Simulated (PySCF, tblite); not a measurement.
Isomers of C8H11FO. Level: GFN2-xTB in tblite, geometry and Hessian alike; calculated harmonic values, unscaled, isolated species. Against measured fundamentals such values can be off by several per cent, at times by over 20. One conformer each.

Electronic energies: PBE0/pcSseg-1 single points on the GFN2-xTB geometries (PySCF, gas phase).

```
                        SMILES  electronic energy, lowest = 0 (kJ/mol)
         C=C=C[C@H](CF)C(=O)CC                                   166.6
  C=C[C@@]1(C)C[C@@]1(C)C(=O)F                                    63.1
C=C[C@@H](F)[C@H]1C[C@@H]1CC=O                                   152.5
       C=CC(C=C)[C@H](C)C(=O)F                                    81.8
            C=CC1(C(=O)F)CCCC1                                     0.0
       C=C(C)C1=C[C@@H](F)COC1                                   114.3
```

Task: How do GFN2-xTB zero-point energies change the relative energies?

Result: 
```json
{"SMILES": "C=CC1(C(=O)F)CCCC1", "ZPE (kJ/mol)": "452.4", "of it from modes above 1550 cm⁻¹": "220.6", "electronic (kJ/mol)": "0.0", "with ZPE, lowest = 0 (kJ/mol)": "0.0", "lowest mode (cm⁻¹)": "41", "rings": "1"}
{"SMILES": "C=C[C@@]1(C)C[C@@]1(C)C(=O)F", "ZPE (kJ/mol)": "442.9", "of it from modes above 1550 cm⁻¹": "222.9", "electronic (kJ/mol)": "63.1", "with ZPE, lowest = 0 (kJ/mol)": "53.7", "lowest mode (cm⁻¹)": "31", "rings": "1"}
{"SMILES": "C=CC(C=C)[C@H](C)C(=O)F", "ZPE (kJ/mol)": "441.2", "of it from modes above 1550 cm⁻¹": "232.6", "electronic (kJ/mol)": "81.8", "with ZPE, lowest = 0 (kJ/mol)": "70.6", "lowest mode (cm⁻¹)": "36", "rings": "0"}
{"SMILES": "C=C(C)C1=C[C@@H](F)COC1", "ZPE (kJ/mol)": "447.7", "of it from modes above 1550 cm⁻¹": "217.5", "electronic (kJ/mol)": "114.3", "with ZPE, lowest = 0 (kJ/mol)": "109.6", "lowest mode (cm⁻¹)": "40", "rings": "1"}
{"SMILES": "C=C[C@@H](F)[C@H]1C[C@@H]1CC=O", "ZPE (kJ/mol)": "441.1", "of it from modes above 1550 cm⁻¹": "219.4", "electronic (kJ/mol)": "152.5", "with ZPE, lowest = 0 (kJ/mol)": "141.2", "lowest mode (cm⁻¹)": "27", "rings": "1"}
{"SMILES": "C=C=C[C@H](CF)C(=O)CC", "ZPE (kJ/mol)": "437.8", "of it from modes above 1550 cm⁻¹": "221.5", "electronic (kJ/mol)": "166.6", "with ZPE, lowest = 0 (kJ/mol)": "152.0", "lowest mode (cm⁻¹)": "26", "rings": "0"}
```

The zero-point energies span 14.6 kJ/mol, from `C=C=C[C@H](CF)C(=O)CC` to `C=CC1(C(=O)F)CCCC1`. The order is unchanged.

Task: And how do the electronic energies of GFN2-xTB itself compare?

Result: `C=CC1(C(=O)F)CCCC1` 0.0; `C=C[C@@]1(C)C[C@@]1(C)C(=O)F` 71.4; `C=CC(C=C)[C@H](C)C(=O)F` 124.1; `C=C(C)C1=C[C@@H](F)COC1` 71.5; `C=C[C@@H](F)[C@H]1C[C@@H]1CC=O` 164.5; `C=C=C[C@H](CF)C(=O)CC` 174.3 kJ/mol, lowest = 0. Against the energies above, taken from the same isomer `C=CC1(C(=O)F)CCCC1`, the largest difference is 42.8 kJ/mol.

Task: What do entropy and thermal enthalpy add at 298.15 K and 1 bar (rigid rotor, harmonic oscillator, one conformer each)?

Result: 
| SMILES | point group | symmetry number | S (J/(mol K)) | H − H(0) (kJ/mol) | ZPE + H − H(0) − TS (kJ/mol) |
| --- | --- | --- | --- | --- | --- |
| C=CC1(C(=O)F)CCCC1 | C1 | 1 | 417.3 | 28.76 | 356.7 |
| C=C[C@@]1(C)C[C@@]1(C)C(=O)F | C1 | 1 | 436.1 | 32.07 | 345.0 |
| C=CC(C=C)[C@H](C)C(=O)F | C1 | 1 | 452.3 | 32.89 | 339.2 |
| C=C(C)C1=C[C@@H](F)COC1 | C1 | 1 | 408.4 | 28.54 | 354.4 |
| C=C[C@@H](F)[C@H]1C[C@@H]1CC=O | C1 | 1 | 446.6 | 31.51 | 339.5 |
| C=C=C[C@H](CF)C(=O)CC | C1 | 1 | 468.7 | 34.23 | 332.2 |

Wall times with 21 atoms in the input, where recorded: PBE0/pcSseg-1 NMR shielding in PySCF (6 runs), 37 s to 2.2 min each. They ran on one thread of various Arm Neoverse processors (where recorded). The times give a sense of scale. Some hosts were shared, so the times are rough.
